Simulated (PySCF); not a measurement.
## Telling isomers of C₅H₆F₄Si apart by NMR

Method: GIAO PBE0/pcSseg-1 shieldings, geometry: GFN2-xTB, in PySCF (a single conformation, no solvent model, non-relativistic, averaged over atoms made equivalent by symmetry, fast rotation or ring inversion).

Shifts are taken against calculated references (same method and geometry level): ¹H, ¹³C vs TMS. Splittings of carbon signals by F and P are missing where no couplings were computed. Where no couplings were computed, multiplicities follow the n + 1 count of equivalent neighbours, and m marks all less simple cases (inequivalent or close neighbours, rings, F or P nearby). Shifts are as computed. Against solution values, carbons near 30 ppm lie about +3 ppm off and those near 130 ppm about +5 ppm. Of 1309 compounds with measured shifts, 239 miss one by over three times the rms of a fit or turn the order of signals round; such compounds aren't used in these exercises.

(1) Tabulate the signals of `C=C[Si@@H]1C[C@@]1(F)C(F)(F)F`, `F/C=C1\C[C@H](C(F)(F)F)[SiH2]1` and their relative energies.

(2) What is the quickest way to tell C=C[Si@@H]1C[C@@]1(F)C(F)(F)F from F/C=C1\C[C@H](C(F)(F)F)[SiH2]1?

## Answers

(1) 
```json
{"SMILES": "C=C[Si@@H]1C[C@@]1(F)C(F)(F)F", "carbon types": "2×C 1×CH 2×CH2", "δC": "148.8, 135.8, 135.5, 86.6, 11.6", "δH": "6.78 (m, 1H), 6.57 (m, 1H), 6.29 (m, 1H), 3.93 (m, 1H), 1.46 (m, 1H), 1.34 (m, 1H)", "E rel. (kcal/mol)": "18.0"}
{"SMILES": "F/C=C1\\C[C@H](C(F)(F)F)[SiH2]1", "carbon types": "2×C 2×CH 1×CH2", "δC": "162.5, 138.8, 116.0, 29.5, 29.3", "δH": "6.60 (m, 1H), 5.28 (m, 1H), 5.17 (m, 1H), 3.29 (m, 1H), 3.27 (m, 1H), 2.46 (m, 1H)", "E rel. (kcal/mol)": "0.0"}
```

Energies are electronic energies at PBE0/pcSseg-1 on these geometries, without zero-point or thermal terms, each for the one conformer computed, which needn't be the lowest.

(2) Both give the same number of carbon signals, but DEPT or the intensities differ. The first has a terminal =CH2 carbon at 148.8 ppm, the second an sp3 CH bonded to Si at 29.5 ppm. Their most deshielded carbons lie at 148.8 and 162.5 ppm.

Cost: of two timed runs behind this (PBE0/pcSseg-1 NMR shielding; inputs of 16 atoms), the shorter needed 70 s of wall time and the longer 85 s, on one thread of Arm Neoverse N1. The hosts were shared with other jobs.
